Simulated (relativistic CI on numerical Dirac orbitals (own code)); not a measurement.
Radial parameters of Fl¹⁰⁸⁺

Calculated at this level of theory: Dirac-Coulomb-Breit CI, KLI orbitals optimised for each configuration, QED by a radiative potential, unscaled Slater integrals (own radial code, finite nucleus).

Slater integrals F^k, G^k are unscaled and averaged over j, outside the closed core 1s2; ζ comes from projecting the Hamiltonian with its Breit term on Σ l·s of the shell.

- 2s²2p²: F^2(2p,2p) = 2.3259e+06, ζ(2p) = 6.768e+07 cm⁻¹; <r>(2p) = 0.03768, <r^2>(2p) = 0.001803 (bohr units).
- 2s2p³: F^2(2p,2p) = 2.3257e+06, G^1(2s,2p) = 2.7228e+06, ζ(2p) = 6.7706e+07 cm⁻¹; <r>(2s) = 0.03793, <r^2>(2s) = 0.001777, <r>(2p) = 0.03769, <r^2>(2p) = 0.001804 (bohr units).
- 2p⁴: F^2(2p,2p) = 2.3243e+06, ζ(2p) = 6.7733e+07 cm⁻¹; <r>(2p) = 0.03771, <r^2>(2p) = 0.001806 (bohr units).

Averages of the first 10 configurations, taken without configuration mixing, which lowers the lowest level and can move excited configurations by several eV; other configurations of the list can lie among them:

```tsv
Configuration	Parity	States	Average energy above the lowest level (eV)
2s²2p²	even	15	16659.7
2s2p³	odd	40	25563.2
2p⁴	even	15	34587.6
2s²2p3s	odd	12	40672.2
2s²2p3p	even	36	43305.5
2s²2p3d	odd	60	45094.4
2p³3s	odd	40	58536.4
2s2p²3s	even	60	49543.6
2p³3p	even	120	61137.6
2p³3d	odd	200	62932.4
```

The run behind this took 0.58 s of wall time on one thread (processor not recorded).
